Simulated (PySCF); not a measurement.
CH₅Si, doublet, geometry from GFN2-xTB; CCSD/6-31G in PySCF.

This input is right and runs as meant.

Here is a job for PySCF.
```python
from pyscf import gto, scf, cc

mol = gto.Mole()
mol.atom = '''
    C    -0.009619    0.085584   -1.207927
    Si    0.006934    0.023373    0.684427
    H    -0.034321   -0.918997   -1.628565
    H    -0.879928    0.618393   -1.581170
    H     0.874747    0.582172   -1.597709
    H    -1.215595   -0.536052    1.247971
    H     1.215737   -0.586242    1.225054
'''
mol.basis = '6-31g'
mol.charge = 0
mol.spin = 1
mol.verbose = 4
mol.build()

mf = scf.UHF(mol)
mf.kernel()

mycc = cc.CCSD(mf)
mycc.kernel()
print('E(CCSD) = %.10f' % mycc.e_tot)
```

It converges to -329.77105 Eh.

Edit:
```diff
 mol.atom = '''
-    C    -0.009619    0.085584   -1.207927
-    Si    0.006934    0.023373    0.684427
-    H    -0.034321   -0.918997   -1.628565
-    H    -0.879928    0.618393   -1.581170
-    H     0.874747    0.582172   -1.597709
-    H    -1.215595   -0.536052    1.247971
-    H     1.215737   -0.586242    1.225054
+C    -0.00961888    0.08558394   -1.20792711
+Si    0.00693370    0.02337297    0.68442733
+H    -0.02073488   -0.36647728   -1.39721432
+H    -0.87992760    0.61839322   -1.58117006
+H     0.87474746    0.58217174   -1.59770913
+H    -1.21559465   -0.53605201    1.24797082
+H     1.21573735   -0.58624162    1.22505378
 '''
```

Question: What happens when this is run?

Answer: Atom 3 was placed far too close to atom 1. The run ends without an error, but with the wrong result: -328.74667 Eh against -329.77105 Eh for the correct input (642.8 kcal/mol). Sign: nuclear repulsion 59.95 Eh in place of 55.63 Eh.

Edit:
```diff
 mol.spin = 1
+mol.max_memory = 4
 mol.build()
```

Question: Predict the outcome of the edited job.

Answer: max_memory was typed in GB, but PySCF reads MB. The program accepts it and gives the same energy as the correct input, -329.77105 Eh, so here the slip does no harm.

Edit:
```diff
 mol.charge = 0
-mol.spin = 1
+mol.spin = 2
 mol.build()
```

Question: Predict the outcome of the edited job.

Answer: spin was given the multiplicity 2S+1, but PySCF reads 2S. The program stops before any SCF cycle: `RuntimeError: Electron number 25 and spin 2 are not consistent`.

Edit:
```diff
-mycc = cc.CCSD(mf)
+mycc = cc.CCSD(mf, frozen=12)
 mycc.kernel()
```

Question: Predict the outcome of the edited job.

Answer: frozen was given the number of core electrons, but PySCF counts orbitals. Only one electron is left active, so the correlation energy is zero and the UHF energy comes back. The run ends without an error, but with the wrong result: -329.59858 Eh against -329.77105 Eh for the correct input (108.2 kcal/mol).
